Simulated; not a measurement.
Problem. The mean radii <r> (bohr) of the occupied orbitals of an atom or ion are listed with their occupations. All-electron calculation, scalar-relativistic Kohn-Sham, PBEsol, spin-polarised, spherical densities, finite nucleus; Fermi nuclear charge, rms radius of each element as measured or else 0.836 A^(1/3) + 0.57 fm. Program: a radial shooting solver on a logarithmic mesh with Libxc functionals.

orbital  occ.      <r>
1s up       1  0.01051
1s down     1  0.01051
2s up       1  0.04410
2s down     1  0.04410
2p up       3  0.04359
2p down     3  0.04359
3s up       1   0.1147
3s down     1   0.1147
3p up       3   0.1232
3p down     3   0.1232
3d up       5   0.1133
3d down     5   0.1133
4s up       1   0.2450
4s down     1   0.2450
4p up       3   0.2720
4p down     3   0.2720
4d up       5   0.2808
4d down     5   0.2808
4f up       7   0.2679
4f down     7   0.2679
5s up       1   0.4873
5s down     1   0.4874
5p up       3   0.5601
5p down     3   0.5599
5d up       5   0.6368
5d down     5   0.6356
6s up       1    1.017
6s down     1    1.008
6p up       3    1.254
5f up       7   0.7952
5f down     7   0.7854
6p down     1    1.241
6d up       4    1.679
7s up       1    2.226
7p up       2    2.820

Name the element and its charge. Open shells, if any, are filled with parallel spins first.

Solution. Z = 108, hassium, charge +3: Hs3+ in [Hg] 5f14 6p4 6d4 7s1 7p2. The 1s radius gives Z: for a bare nucleus <r> = (2 gamma + 1)/(2Z) with gamma = sqrt(1 - (Z/c)^2), 0.01033 bohr for Z = 108, and screening makes it slightly larger (0.01051 here). The occupations add up to 105, and the charge is Z minus that.

Cost: the run behind this took 0.48 s on one thread (processor not recorded).
